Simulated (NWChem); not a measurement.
|  | SMILES | formula | geometry optimised at |
|---|---|---|---|
| A | O[Si@@H]1C=CO1 | C2H4O2Si | PBE0/def2-SVP |
| B | O=C1OC[SiH2]1 | C2H4O2Si | PBE0/def2-SVP |
| C | O=CC(F)(F)C | C3H4F2O | B3LYP/6-31G* (spherical d) |
| D | C1=CO[SiH2]O1 | C2H4O2Si | PBE0/def2-SVP |

Rank by dipole moment, lowest first, as NWChem gives it at CAM-B3LYP/def2-TZVP. Flexible species stand in one conformer each, which need not be the lowest.

D (0.00 D), C (0.79 D), A (1.87 D), B (4.47 D)
